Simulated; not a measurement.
A nudged elastic band was laid between two geometries of Cl3HSn + H (6 atoms, charge 0, multiplicity 2).

All numbers below come from an electronic-structure code, UKS B3LYP-D4/def2-SVP.

```json
{"movable images": "9", "climbing image": "yes", "spring": "5.0 eV/Å²", "optimiser": "quadratic models (default)", "start path": "through a guess of the saddle point", "force threshold": "0.05 eV/Å", "iteration limit": "60", "end points": "relaxed"}
```

Initial state:

```xyz
6
Properties=species:S:1:pos:R:3
Sn 0.032 0.000 -0.127
Cl -0.036 0.000 2.220
H 1.640 0.000 -0.700
Cl -1.137 1.893 -0.870
Cl -1.137 -1.893 -0.870
H 0.008 0.000 5.153
```

Final state:

```xyz
6
Properties=species:S:1:pos:R:3
Sn 0.100 0.004 0.002
Cl -0.824 -0.043 3.468
H 1.714 0.005 -0.736
Cl -1.009 1.923 -0.905
Cl -1.008 -1.912 -0.909
H 0.397 0.022 3.886
```

What changes between the two ends?

Bonds broken: Sn1–Cl2. Bonds formed: Cl2–H6. Cl3HSn + H becomes Cl2HSn + ClH.

Give the energies along the band, and the barrier.

The forces met the threshold. The highest image is number 3 of 0 to 10, 0.129 eV above the first end and 1.111 eV above the last; the last end lies 0.982 eV below the first. A vibrational analysis at the climbing image gives one clearly imaginary mode, 684i cm⁻¹: a first-order saddle point.

```csv
image,path coordinate (Å),energy (eV),Sn1–Cl2 (Å),Cl2–H6 (Å)
0,0.00,0.000,2.35,2.93
1,0.31,0.009,2.35,2.62
2,0.62,0.051,2.36,2.27
3,0.93,0.129,2.43,1.86
4,1.24,-0.418,2.71,1.45
5,1.55,-0.809,3.00,1.30
6,1.85,-0.902,3.23,1.29
7,2.16,-0.942,3.45,1.29
8,2.47,-0.966,3.61,1.29
9,2.77,-0.979,3.65,1.29
10,3.08,-0.982,3.59,1.29
```

What is the geometry of the highest image?


```xyz
6
Properties=species:S:1:pos:R:3
Sn 0.020 0.000 0.039
Cl -0.080 0.000 2.468
H 1.640 0.000 -0.530
Cl -1.123 1.902 -0.750
Cl -1.123 -1.902 -0.750
H 0.037 0.000 4.329
```

What are the harmonic wavenumbers there?

684i, 82, 99, 110, 156, 163, 365, 373, 380, 535, 547, 1884 cm⁻¹.

The band took 8 iterations and about 17 core-minutes.

Time of the run: 4.5 min on 4 threads of Arm Neoverse N1, with other jobs on the host, peak memory 0.32 GiB.
